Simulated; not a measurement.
Consider the redistribution: `C[CH2][Ga]([Cl])[Cl]` + `N[Si](N)([SiH3])Cl` → `[SiH3][Ga]([Cl])[Cl]` + `CC[Si](N)(N)Cl`.

Computed with an electronic-structure code on PBE0-D4/def2-TZVP structures; ΔE is electronic, products minus reactants. CCSD(T)/CBS is the MP2 limit (def2-TZVPP, def2-QZVPP) plus CCSD(T) − MP2 in def2-TZVPP, frozen cores. DFT in def2-TZVPP. B3LYP here is the variant with VWN-RPA as its local correlation; programs differ in this. For Ga outer-core shells are correlated without core-valence functions, which leaves a few kJ/mol of doubt a bond. Scalar relativity is left out up to krypton. One conformer a species, not always the lowest.

| level | ΔE (kJ/mol) | difference from CCSD(T)/CBS |
| --- | --- | --- |
| r2SCAN-D4 | -40.9 | -2.9 |
| PBE0-D4 | -40.2 | -2.2 |
| B3LYP-D4 | -41.9 | -3.9 |
| B2PLYP | -41.2 | -3.2 |
| PBE | -35.9 | 2.1 |
| r2SCAN | -40.6 | -2.6 |
| B3LYP | -41.0 | -3.0 |
| HF/def2-TZVPP | -46.5 | -8.5 |
| MP2/def2-TZVPP | -40.4 | -2.4 |
| CCSD/def2-TZVPP | -41.9 | -3.9 |
| CCSD(T)/def2-TZVPP | -40.6 | -2.6 |
| MP2/def2-QZVPP | -38.7 | -0.7 |
| SCS-MP2/def2-QZVPP | -38.7 | -0.7 |
| HF/CBS(def2) | -46.2 | -8.2 |
| MP2/CBS(def2) | -37.7 | 0.3 |
| CCSD/CBS(def2) | -39.2 | -1.2 |
| CCSD(T)/CBS | -38.0 | 0 |

Largest T1 diagnostic among the species: 0.012.

In def2-TZVPP, CCSD(T) changes the Hartree–Fock value by +5.9 kJ/mol (the triples alone add +1.2 kJ/mol) and MP2 changes it by +6.2 kJ/mol. From PBE to PBE0 (25 % exact exchange), in def2-TZVPP and without D4, ΔE moves by −3.8 kJ/mol.

CCSD(T)/CBS has its own doubt, a few kJ/mol and more with outer-core shells, so smaller differences from it don't rank the levels.

Wall times of runs on species here (7 to 15 atoms): PBE0-D4/def2-TZVPP single point (4 runs), 4.3 to 5.5 s each on 2 to 4 threads, plus one NVIDIA H100 GPU for one of the runs; PBE0-D4/def2-TZVP vibrational analysis (3 runs), 37 s to 3.9 min each on 2 to 4 threads, plus one NVIDIA H100 GPU for one of the runs. They ran on AMD EPYC 7R13 or Arm Neoverse V1. The hosts and some GPUs were shared with other jobs. The program was a development build.
